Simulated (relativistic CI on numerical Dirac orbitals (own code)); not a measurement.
# Calculated levels, Cn LXXXIII

Method of calculation: Dirac-Coulomb-Breit CI, orbitals from a KLI potential per configuration, model QED, unscaled Slater integrals (own radial code, finite nucleus).

CI space (outside the closed core [Ar]): 3d10.4s2, 3d10.4s.4p, 3d10.4p2, 3d10.4s.4d, 3d10.4s.4f, 3d10.4d2, 3d10.4f2, 3d10.4p.4d, 3d10.4p.4f, 3d10.4d.4f, 3d10.4s.5s, 3d10.4s.5p, 3d10.4s.5d, 3d10.4s.5f, 3d10.4s.5g, 3d10.4s.6s, 3d9.4s2.4p, 3d10.4s.6p, 3d10.4s.6d, 3d10.4s.6f, 3d9.4s2.4d, 3d10.4s.7s, 3d9.4s2.4f, 3d9.4s2.5s, 3d9.4s2.5p, 3d9.4s2.5d. Double excitations out of closed p, d and f shells are left out; levels of such configurations are missing from the list, as are those of other unlisted configurations, and high levels can miss mixing partners. These lack a partner that the ground configuration has and come out too high: 3d9.4s2.4p, 3d9.4s2.4d, 3d9.4s2.4f, 3d9.4s2.5s, 3d9.4s2.5p.

| No. | Configuration | Term | J | E (eV) | % | Landé g | Lifetime (s) | jj configuration (%) |
| --- | --- | --- | --- | --- | --- | --- | --- | --- |
| 1 | 3d10.4s2 | 1S | 0 | 0.00 | 100 |  |  | closed (100) |
| 2 | 3d10.4s.4p | 3P° | 0 | 186.25 | 100 |  |  | 4s 4p1/2 (100) |
| 3 | 3d10.4s.4p | 3P° | 1 | 201.77 | 69 | 1.320 | 1.50e-11 | 4s 4p1/2 (100) |
| 4 | 3d10.4p2 | 3P | 0 | 422.50 | 67 |  | 2.94e-12 | 4p1/2^2 (100) |
| 5 | 3d10.4s.4p | 3P° | 2 | 1160.98 | 100 | 1.483 | 1.86e-10 | 4s 4p3/2 (100) |
| 6 | 3d10.4s.4p | 1P° | 1 | 1189.76 | 69 | 1.144 | 2.79e-14 | 4s 4p3/2 (100) |
| 7 | 3d10.4p2 | 3P | 1 | 1382.70 | 100 | 1.487 | 3.68e-14 | 4p1/2 4p3/2 (100) |
| 8 | 3d10.4p2 | 1D | 2 | 1384.73 | 64 | 1.145 | 6.30e-14 | 4p1/2 4p3/2 (96) |
| 9 | 3d10.4s.4d | 3D | 1 | 1462.04 | 100 | 0.485 | 3.16e-14 | 4s 4d3/2 (100) |
| 10 | 3d10.4s.4d | 3D | 2 | 1472.42 | 65 | 1.099 | 2.38e-14 | 4s 4d3/2 (96) |
| 11 | 3d10.4s.4d | 3D | 3 | 1635.94 | 100 | 1.318 | 4.40e-13 | 4s 4d5/2 (100) |
| 12 | 3d10.4s.4d | 1D | 2 | 1650.91 | 65 | 1.046 | 3.26e-13 | 4s 4d5/2 (99) |
| 13 | 3d10.4p.4d | 3F° | 2 | 1657.88 | 75 | 0.747 | 4.88e-12 | 4p1/2 4d3/2 (100) |
| 14 | 3d10.4p.4d | 3D° | 1 | 1690.70 | 51 | 0.818 | 2.40e-14 | 4p1/2 4d3/2 (100) |
| 15 | 3d10.4p.4d | 3P° | 2 | 1850.05 | 48 | 1.275 | 4.14e-13 | 4p1/2 4d5/2 (100) |
| 16 | 3d10.4p.4d | 3F° | 3 | 1851.55 | 46 | 1.095 | 4.93e-13 | 4p1/2 4d5/2 (98) |
| 17 | 3d10.4s.4f | 3F° | 2 | 1937.33 | 100 | 0.654 | 5.84e-13 | 4s 4f5/2 (100) |
| 18 | 3d10.4s.4f | 3F° | 3 | 1940.71 | 67 | 1.041 | 7.02e-13 | 4s 4f5/2 (99) |
| 19 | 3d10.4s.4f | 3F° | 4 | 1992.48 | 100 | 1.236 | 1.47e-12 | 4s 4f7/2 (100) |
| 20 | 3d10.4s.4f | 1F° | 3 | 2001.91 | 66 | 1.018 | 1.21e-12 | 4s 4f7/2 (97) |
| 21 | 3d10.4p.4f | 3G | 3 | 2141.70 | 73 | 0.810 | 5.78e-13 | 4p1/2 4f5/2 (100) |
| 22 | 3d10.4p.4f | 3F | 2 | 2154.37 | 45 | 0.874 | 5.48e-13 | 4p1/2 4f5/2 (100) |
| 23 | 3d10.4p.4f | 3D | 3 | 2204.15 | 54 | 1.189 | 1.14e-12 | 4p1/2 4f7/2 (100) |
| 24 | 3d10.4p.4f | 3G | 4 | 2206.32 | 42 | 1.070 | 1.41e-12 | 4p1/2 4f7/2 (100) |
| 25 | 3d10.4p2 | 3P | 2 | 2359.89 | 66 | 1.315 | 1.87e-14 | 4p3/2^2 (100) |
| 26 | 3d10.4p2 | 1S | 0 | 2375.61 | 67 |  | 1.93e-14 | 4p3/2^2 (100) |
| 27 | 3d10.4p.4d | 3D° | 2 | 2645.08 | 52 | 1.041 | 1.74e-14 | 4p3/2 4d3/2 (100) |
| 28 | 3d10.4p.4d | 3P° | 0 | 2650.92 | 100 |  | 1.75e-14 | 4p3/2 4d3/2 (100) |
| 29 | 3d10.4p.4d | 3P° | 1 | 2653.15 | 56 | 1.073 | 1.75e-14 | 4p3/2 4d3/2 (100) |
| 30 | 3d10.4p.4d | 3F° | 3 | 2653.88 | 52 | 1.064 | 1.76e-14 | 4p3/2 4d3/2 (99) |
| 31 | 3d10.4p.4d | 3F° | 4 | 2806.27 | 100 | 1.236 | 3.82e-14 | 4p3/2 4d5/2 (100) |
| 32 | 3d10.4p.4d | 1D° | 2 | 2817.40 | 44 | 1.210 | 3.55e-14 | 4p3/2 4d5/2 (100) |
| 33 | 3d10.4p.4d | 3D° | 3 | 2836.06 | 67 | 1.211 | 3.32e-14 | 4p3/2 4d5/2 (99) |
| 34 | 3d10.4p.4d | 1P° | 1 | 2843.03 | 62 | 1.067 | 3.40e-14 | 4p3/2 4d5/2 (100) |
| 35 | 3d10.4d2 | 3F | 2 | 2937.56 | 69 | 0.775 | 1.62e-14 | 4d3/2^2 (100) |
| 36 | 3d10.4d2 | 3P | 0 | 2955.33 | 63 |  | 1.64e-14 | 4d3/2^2 (100) |
| 37 | 3d10.4d2 | 1G | 4 | 3101.59 | 45 | 1.026 | 3.53e-14 | 4d3/2 4d5/2 (56) |
| 38 | 3d10.4d2 | 3F | 3 | 3101.73 | 65 | 1.041 | 3.35e-14 | 4d3/2 4d5/2 (65) |
| 39 | 3d10.4d2 | 3P | 2 | 3110.42 | 32 | 1.052 | 3.22e-14 | 4d3/2 4d5/2 (67) |
| 40 | 3d10.4d2 | 3P | 1 | 3119.57 | 100 | 1.486 | 3.00e-14 | 4d3/2 4d5/2 (100) |
| 41 | 3d10.4d2 | 3F | 3 | 3120.92 | 35 | 1.002 | 3.27e-14 | 4p3/2 4f5/2 (65) |
| 42 | 3d10.4p.4f | 3D | 2 | 3126.11 | 33 | 0.991 | 3.27e-14 | 4p3/2 4f5/2 (67) |
| 43 | 3d10.4p.4f | 3D | 1 | 3126.23 | 100 | 0.489 | 3.46e-14 | 4p3/2 4f5/2 (100) |
| 44 | 3d10.4p.4f | 3G | 4 | 3139.39 | 34 | 1.061 | 3.33e-14 | 4p3/2 4f5/2 (53) |
| 45 | 3d10.4p.4f | 3G | 5 | 3172.71 | 100 | 1.186 | 3.92e-14 | 4p3/2 4f7/2 (100) |

Energies count from the lowest computed level; ° marks odd parity; lifetimes are radiative, by E1, M1, E2, M2, E3 decay to levels of this space only; some are left blank where a channel outside the calculation adds to the decay or the decay crosses a small, uncertain gap. Filled j subshells are mostly left out of the jj labels.

The mean weight of the leading LS term, summed over parents, in these 45 levels is 69 %, and that of the leading jj configuration (from the same eigenvectors) 94 %, so jj coupling describes them better and the LS labels are nominal.

At this charge energies of transitions that change n are usually good to better than 1 %, and those within a shell (Δn = 0) to a few per cent.

LS names give the leading component of a level, which can be under half, so a name can repeat, a term be missing and a line seem to break the LS rules.

Time and hardware: the run behind this took 3.1 s (wall time) on one thread of Intel Xeon Platinum 8375C (Ice Lake). The host was shared with other jobs, which can slow a run.
